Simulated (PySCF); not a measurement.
CdI (SMILES [Cd+][I]), charge +1, singlet, geometry from GFN2-xTB (such geometries of metal compounds can be far from the true shape) (core potentials on Cd, I); WB97X/def2-SVP, TDA (PySCF).

A correct input:

The PySCF input:
```python
from pyscf import gto, scf, dft, tdscf

mol = gto.M(
    atom='''
Cd   -0.00000000   -0.00000000   -1.34136031
I     0.00000000    0.00000000    1.21481689
''',
    basis='def2-svp',
    ecp={'Cd': 'def2-svp', 'I': 'def2-svp'},
    charge=1,
    verbose=4,
)

mf = dft.RKS(mol)
mf.xc = 'wb97x'
mf.kernel()
td = mf.TDA()
td.nstates = 5
td.kernel()
td.analyze(verbose=3)
```

It converges to -465.22306 Eh.

Edit:
```diff
 td = mf.TDA()
-td.nstates = 5
+td.nstate = 5
 td.kernel()
```

Q: What happens when this is run?

A: td.nstate is no attribute, so the default of three states ran. The run ends without an error and gives excitation energies of 1.92, 1.92, 4.80 eV, where the correct input gives 1.92, 1.92, 4.80, 6.18, 6.20 eV.

Edit:
```diff
 mf.kernel()
-td = mf.TDA()
+td = mf.TDDFT_TDA()
 td.nstates = 5
```

Q: Predict the outcome of the edited job.

A: The class name is misspelt. The run stops with an error: `AttributeError: 'RKS' object has no attribute 'TDDFT_TDA'`.

Edit:
```diff
 mf.xc = 'wb97x'
+mf.max_cycle = 2
 mf.kernel()
```

Q: What does the program do after this edit?

A: The response ran on an unconverged SCF. The run stops with an error: `ValueError: shapes (1,2) and (5,5) not aligned: 2 (dim 1) != 5 (dim 0)`.

Edit:
```diff
 td.nstates = 5
+td.analyze()
 td.kernel()
```

Q: What happens when this is run?

A: td.analyze() was called ahead of td.kernel(). The run stops with an error: `TypeError: unsupported operand type(s) for *: 'NoneType' and 'float'`.
